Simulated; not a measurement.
Fr69+, 18 electrons, occupied as [Ar] (the NIST ground configuration). Calculated with a radial shooting solver on a logarithmic mesh with Libxc functionals: scalar-relativistic Kohn-Sham, LB94 model potential, spin-polarised, spherical densities, finite nucleus; Fermi nuclear charge, rms radius 5.6951 fm.

Normalised radial functions P(r) = r R(r), r in bohr:

r               3s
0.000891    0.4751
0.0009887   0.5097
0.001097    0.5462
0.001227    0.5875
0.001362    0.6276
0.001523    0.6726
0.00169     0.7159
0.00189     0.7637
0.002097    0.8089
0.002327    0.8543
0.002603    0.9030
0.002888    0.9472
0.00323     0.9926
0.003585    1.0316
0.003977    1.0664
0.004449    1.0975
0.004936    1.1186
0.005521    1.1307
0.006127    1.1300
0.006798    1.1152
0.007604    1.0807
0.008437    1.0288
0.009437    0.9485
0.01047     0.8488
0.01171     0.7119
0.013       0.5559
0.01442     0.3719
0.01613     0.1432
0.0179     -0.0947
0.02002    -0.3727
0.02221    -0.6434
0.02465    -0.9159
0.02757    -1.1963
0.03059    -1.4275
0.03421    -1.6236
0.03796    -1.7356
0.04246    -1.7576
0.04712    -1.6680
0.05228    -1.4597
0.05848    -1.0972
0.06489    -0.6389
0.07258    -0.0366
0.08053     0.5885
0.08936     1.2308
0.09995     1.8801
0.1109      2.3850
0.124       2.7657
0.1376      2.9319
0.1527      2.9056
0.1708      2.6784
0.1895      2.3235
0.212       1.8514
0.2352      1.3943
0.2631      0.9447
0.292       0.6048
0.324       0.3544
0.3624      0.1787
0.4021      0.0847
0.4497      0.0332
0.499       0.0122

3s: eigenvalue -9525.0 eV, 2 radial nodes at r = 0.0172, 0.0730 bohr, <r> = 0.151 bohr, 90 % of the charge inside 0.221 bohr.

Timing: the calculation behind this needed 0.22 s of wall time on one thread (processor not recorded).
